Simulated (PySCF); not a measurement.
Excitations are Tamm–Dancoff values on a coarser integration grid. The basis has no diffuse functions, so Rydberg states are missing or too high.

CH$_{3}$NS, SMILES `[C](S)N` (charge 0, multiplicity 1)

These are PBE-D3(BJ)/def2-TZVP // PBE0-D4/def2-SVP (PySCF 2.14.0) values and carry that method's errors.

```yaml
HOMO: -5.17 eV
dipole_moment: 3.49 D
LUMO: -1.49 eV
HOMO–LUMO gap: 3.68 eV
S1 excitation (TDA): 4.37 eV
S1 oscillator strength: 0.012
brightest of the four lowest singlets (TDA): 5.13 eV
T1 excitation (TDA): 2.98 eV
S1–T1 gap (TDA): 1.39 eV
total_energy: -492.5629 Ha
cost: roughly 60 core-seconds
```

```xyz
6

N     -0.8559    -0.0112    -0.5860
C      0.0453    -0.9325    -0.8297
S      1.6669    -0.5405    -0.5540
H     -1.8369    -0.2204    -0.7433
H     -0.6594     0.9363    -0.2384
H      1.6400     0.7684    -0.0989
```
